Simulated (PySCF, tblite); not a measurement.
Isomers of C8H16N2, one GFN2-xTB conformer each. Single-point energies are computed at PBE0/pcSseg-1 (PySCF, gas phase, no added dispersion term), electronic only.

| SMILES | GFN2-xTB relative energy (kJ/mol) |
| --- | --- |
| C=CN(CCC)N=C(C)C | 93.5 |
| CC/C=N/N(CC)C1CC1 | 97.6 |
| C1CC(NN2CCCC2)C1 | 39.9 |
| CN(C)N=C1CCCCC1 | 0.0 |

Conformers: `[CH2:1]=[CH:2][N:3]([CH2:4][CH2:5][CH3:6])[N:7]=[C:8]([CH3:9])[CH3:10]` with C1–C2–N3–C4 -139°, C2–N3–C4–C5 72°, N3–C4–C5–C6 179°, C2–N3–N7–C8 54°; `[CH3:1][CH2:2]/[CH:3]=[N:4]/[N:5]([CH2:6][CH3:7])[CH:8]1[CH2:9][CH2:10]1` with C1–C2–C3–N4 116°, C3–N4–N5–C6 -11°, N4–N5–C6–C7 -77°, N4–N5–C8–C9 58°; `[CH2:1]1[CH2:2][CH:3]([NH:4][N:5]2[CH2:6][CH2:7][CH2:8][CH2:9]2)[CH2:10]1` with C2–C3–N4–N5 -163°, C3–N4–N5–C6 -88°, C10–C1–C2–C3 13°, C1–C2–C3–N4 -136°, N4–N5–C6–C7 -83°, N5–C6–C7–C8 -25°; `[CH3:1][N:2]([CH3:3])[N:4]=[C:5]1[CH2:6][CH2:7][CH2:8][CH2:9][CH2:10]1` with C1–N2–N4–C5 162°, N4–C5–C6–C7 117°, C5–C6–C7–C8 58°, C6–C7–C8–C9 -57°, C7–C8–C9–C10 57°.

Question: What does PBE0/pcSseg-1 give for the same structures?

Answer: 
```csv
SMILES,PBE0/pcSseg-1 E (Eh),PBE0/pcSseg-1 (kJ/mol),GFN2-xTB (kJ/mol),point group
CN(C)N=C1CCCCC1,-423.37997,0.0,0.0,C1
C=CN(CCC)N=C(C)C,-423.36091,50.1,93.5,C1
C1CC(NN2CCCC2)C1,-423.35639,61.9,39.9,C1
CC/C=N/N(CC)C1CC1,-423.34739,85.6,97.6,C1
```

Both levels put the same isomer lowest; measured from each level's own lowest isomer, the values differ by up to 43.4 kJ/mol (C=CN(CCC)N=C(C)C: 93.5 against 50.1). As drawn, the highest has a three-membered ring, which the lowest lacks.

Question: Which frontier levels, dipoles and rotational constants go with these structures?

Answer: 
```csv
SMILES,"HOMO (eV, PBE0/pcSseg-1)",LUMO (eV),dipole (D),"A, B, C (MHz)"
CN(C)N=C1CCCCC1,-5.56,0.76,1.68,"2753, 778.6, 656.7"
C=CN(CCC)N=C(C)C,-5.39,0.20,0.89,"2095, 757.2, 621.4"
C1CC(NN2CCCC2)C1,-6.22,1.09,1.41,"3318, 707.3, 650.8"
CC/C=N/N(CC)C1CC1,-5.53,0.65,1.67,"1847, 798.5, 629.0"
```

Question: What happens when harmonic zero-point energies from GFN2-xTB frequencies are added?

Answer: 
```json
{"SMILES": "CN(C)N=C1CCCCC1", "ZPE (kJ/mol)": "607.8", "electronic (kJ/mol)": "0.0", "with ZPE (kJ/mol)": "0.0"}
{"SMILES": "C=CN(CCC)N=C(C)C", "ZPE (kJ/mol)": "594.7", "electronic (kJ/mol)": "50.1", "with ZPE (kJ/mol)": "37.0"}
{"SMILES": "C1CC(NN2CCCC2)C1", "ZPE (kJ/mol)": "612.7", "electronic (kJ/mol)": "61.9", "with ZPE (kJ/mol)": "66.9"}
{"SMILES": "CC/C=N/N(CC)C1CC1", "ZPE (kJ/mol)": "599.4", "electronic (kJ/mol)": "85.6", "with ZPE (kJ/mol)": "77.2"}
```

The zero-point energies span 18.0 kJ/mol. The order is unchanged.

Wall times with 26 atoms in the input, where recorded: PBE0/pcSseg-1 NMR shielding in PySCF (4 runs), 63 s to 2.7 min each. They ran on one thread of Arm Neoverse V1 or Arm Neoverse V2 (where recorded). Each time covers all that its run computed. Some hosts were shared with other jobs.
